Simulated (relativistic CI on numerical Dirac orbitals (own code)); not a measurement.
## Calculated levels, Bh⁵⁵⁺

These numbers are calculated, not measured: Dirac-Coulomb-Breit CI, KLI orbitals optimised for each configuration, model QED, unscaled Slater integrals (own radial code, finite nucleus).

Configuration list (outside the closed core [Ar] 3d10): 4s²4p⁶4d¹⁰4f⁶, 4s²4p⁶4d⁹4f⁷, 4s²4p⁶4d¹⁰4f⁵5s, 4s²4p⁵4d¹⁰4f⁷, 4s²4p⁶4d¹⁰4f⁵5p, 4s²4p⁶4d¹⁰4f⁴5s², 4s4p⁶4d¹⁰4f⁷, 4p⁶4d¹⁰4f⁸, 4s²4p⁶4d¹⁰4f⁵6s, 4s²4p⁵4d¹⁰4f⁵5s², 4s²4p⁶4d¹⁰4f⁵7s. Levels of other configurations are missing.

The lowest level is 4s²4p⁶4d¹⁰4f⁶ ³P0, with 46 % of that term; Hund's rules for 4s²4p⁶4d¹⁰4f⁶ give ⁷F with J = 0, of which the calculation keeps J, while another term leads.

```tsv
No.	Configuration	Term	J	E (cm⁻¹)	%	Next component (%)	Lifetime (s)
1	4s²4p⁶4d¹⁰4f⁶	³P	0	0	46	37 ⁵D	
2	4s²4p⁶4d¹⁰4f⁶	⁵D	1	222244	54	24 ⁷F	2.50e-06
3	4s²4p⁶4d¹⁰4f⁶	³H	6	298894	21	20 ³K	
4	4s²4p⁶4d¹⁰4f⁶	⁵D	2	301797	22	19 ⁷F	8.02e-05
5	4s²4p⁶4d¹⁰4f⁶	³F	3	331572	18	14 ³G	1.73e-03
6	4s²4p⁶4d¹⁰4f⁶	³G	4	354076	15	15 ³H	4.57e-03
7	4s²4p⁶4d¹⁰4f⁶	³H	5	357848	18	16 ³I	6.01e-04
8	4s²4p⁶4d¹⁰4f⁶	⁷F	0	472508	54	20 ³P	9.82e-07
9	4s²4p⁶4d¹⁰4f⁶	⁵D	2	483867	30	29 ⁷F	1.39e-06
10	4s²4p⁶4d¹⁰4f⁶	⁵G	6	513517	28	22 ⁵L	2.64e-06
11	4s²4p⁶4d¹⁰4f⁶	⁷F	3	521339	37	18 ³G	2.73e-06
12	4s²4p⁶4d¹⁰4f⁶	³K	7	542373	30	27 ⁵L	3.71e-06
13	4s²4p⁶4d¹⁰4f⁶	⁷F	1	542639	26	20 ³P	2.18e-06
14	4s²4p⁶4d¹⁰4f⁶	⁷F	4	544919	31	22 ³H	3.38e-06
15	4s²4p⁶4d¹⁰4f⁶	⁷F	5	551190	22	21 ³I	3.52e-06
16	4s²4p⁶4d¹⁰4f⁶	³M	10	562142	33	24 ¹N	
17	4s²4p⁶4d¹⁰4f⁶	³I	5	565930	20	17 ³H	3.00e-06
18	4s²4p⁶4d¹⁰4f⁶	⁵D	2	572804	24	23 ³F	4.59e-06
19	4s²4p⁶4d¹⁰4f⁶	³K	8	573940	25	25 ¹L	2.68e-03
20	4s²4p⁶4d¹⁰4f⁶	³F	3	586354	22	16 ⁵H	8.36e-06
21	4s²4p⁶4d¹⁰4f⁶	⁵H	4	588728	18	15 ³F	1.11e-05
22	4s²4p⁶4d¹⁰4f⁶	⁵G	2	594305	26	18 ³P	2.00e-06
23	4s²4p⁶4d¹⁰4f⁶	³M	9	596972	29	21 ³L	2.11e-03
24	4s²4p⁶4d¹⁰4f⁶	³H	6	601282	21	20 ¹I	3.84e-05
25	4s²4p⁶4d¹⁰4f⁶	³G	4	604893	25	17 ¹G	1.05e-05
26	4s²4p⁶4d¹⁰4f⁶	³H	5	611519	27	18 ⁵H	5.49e-06
27	4s²4p⁶4d¹⁰4f⁶	⁵G	3	613309	20	19 ⁵H	2.26e-06
28	4s²4p⁶4d¹⁰4f⁶	³I	6	616347	30	22 ³H	7.88e-06
29	4s²4p⁶4d¹⁰4f⁶	³K	7	622022	27	21 ³L	9.18e-05
30	4s²4p⁶4d¹⁰4f⁶	⁵I	6	624861	19	18 ³I	8.06e-06
31	4s²4p⁶4d¹⁰4f⁶	³L	8	625024	29	21 ³M	4.38e-04
32	4s²4p⁶4d¹⁰4f⁶	³H	4	639674	27	19 ³G	3.06e-06
33	4s²4p⁶4d¹⁰4f⁶	³I	7	658087	23	16 ³K	1.40e-04
34	4s²4p⁶4d¹⁰4f⁶	³H	5	661803	28	19 ³I	1.52e-05
35	4s²4p⁶4d¹⁰4f⁶	⁵G	2	667142	26	22 ³F	1.56e-05
36	4s²4p⁶4d¹⁰4f⁶	⁵D	0	670032	51	35 ³P	8.72e-06
37	4s²4p⁶4d¹⁰4f⁶	³F	3	671285	25	16 ³G	2.65e-05
38	4s²4p⁶4d¹⁰4f⁶	³K	8	686049	39	20 ⁵I	1.33e-04
39	4s²4p⁶4d¹⁰4f⁶	³F	4	687507	29	17 ³G	2.07e-05
40	4s²4p⁶4d¹⁰4f⁶	³F	4	695598	33	16 ³H	4.60e-06
41	4s²4p⁶4d¹⁰4f⁶	³G	5	701005	27	16 ¹H	1.45e-05
42	4s²4p⁶4d¹⁰4f⁶	³K	6	712980	26	22 ³I	1.84e-05
43	4s²4p⁶4d¹⁰4f⁶	³P	1	725068	35	27 ³D	1.63e-05
44	4s²4p⁶4d¹⁰4f⁶	³F	2	736999	28	20 ³D	2.12e-05
45	4s²4p⁶4d¹⁰4f⁶	³F	3	759817	23	20 ⁷F	1.07e-06
```

Energies count from the lowest computed level; lifetimes are radiative, by E1, M1, E2, M2 decay to levels of this space only; some are left blank where a channel outside the calculation adds to the decay or the decay crosses a small, uncertain gap.

The mean weight of the leading LS term, summed over parents, in these 45 levels is 28 %, and that of the leading jj configuration (from the same eigenvectors) 92 %, so jj coupling describes them better and the LS labels are nominal.

At this charge energies of transitions that change n are usually good to better than 1 %, and those within a shell (Δn = 0) to a few per cent.

LS names give the leading component of a level, which can be under half, so a name can repeat, a term be missing and a line seem to break the LS rules.

Time and hardware: the calculation behind this took 21 s (wall time) on one thread (processor not recorded).
